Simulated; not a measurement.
Rg6+, configuration [Xe] 4f14 5d10 5f14 6s1 6p6 6d6 (not the ground configuration). Calculated with a radial shooting solver on a logarithmic mesh with Libxc functionals: scalar-relativistic Kohn-Sham, PBE, spin-polarised, spherical densities, finite nucleus; open shells are filled with parallel spins first (spin-orbit coupling, left out, can overturn this in heavy ions); Fermi nuclear charge, rms radius 6.05 fm (estimated from 0.836 A^(1/3) + 0.57 fm).

Normalised radial functions P(r) = r R(r), r in bohr:

```
   r/bohr * 5f up, o 5f down, + 6p up (the largest magnitude, 1.22, reaches the edge; | marks zero, & curves that meet)
 0.001088                             &
  0.00169                             &
 0.002645                             &+
 0.004107                             &+
 0.006377                             & +
 0.009901                             &  +
  0.01537                             &    +
  0.02387                             &    +
  0.03706                             |& +
  0.05801                         +   |  &
  0.09007                      +      |        &
   0.1399                             | +            &
   0.2172                             |        +    &
   0.3372                      +&     |
   0.5236  &                +         |
   0.8129    &                        |                +
    1.272                   &         |                      +
    1.976                           & |      +
    3.068                             &+
    4.763                             &
```

5f up: eigenvalue -147.64 eV, 1 radial node at r = 0.305 bohr, <r> = 0.723 bohr, 90 % of the charge inside 1.09 bohr. 5f down: eigenvalue -146.41 eV, 1 radial node at r = 0.305 bohr, <r> = 0.719 bohr, 90 % of the charge inside 1.08 bohr. 6p up: eigenvalue -137.38 eV, 4 radial nodes at r = 0.0459, 0.130, 0.291, 0.624 bohr, <r> = 1.16 bohr, 90 % of the charge inside 1.63 bohr.

Time and hardware: the calculation behind this took 0.42 s of wall time on one thread (processor not recorded).
